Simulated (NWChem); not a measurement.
```json
[
 {"": "A", "SMILES": "[O]=[Cr]([OH])(=[O])[OH]", "formula": "CrH2O4", "geometry optimised at": "PBE0/def2-SVP"},
 {"": "B", "SMILES": "O=S(=O)(O)O", "formula": "H2SO4", "geometry optimised at": "PBE0/def2-SVP"},
 {"": "C", "SMILES": "[OH][Ca][F]", "formula": "CaHOF", "geometry optimised at": "PBE0/def2-SVP"},
 {"": "D", "SMILES": "[OH][W](=[O])([OH])=[O]", "formula": "WH2O4", "geometry optimised at": "PBE0/def2-SVP"}
]
```

### Question
Rank by static isotropic polarisability, lowest first, as NWChem gives it at PBE/def2-SVPD; def2 core potentials past Kr. Flexible species stand in one conformer each, which need not be the lowest.

### Answer
C (32.6 bohr³), B (38.4 bohr³), A (49.6 bohr³), D (54.4 bohr³)
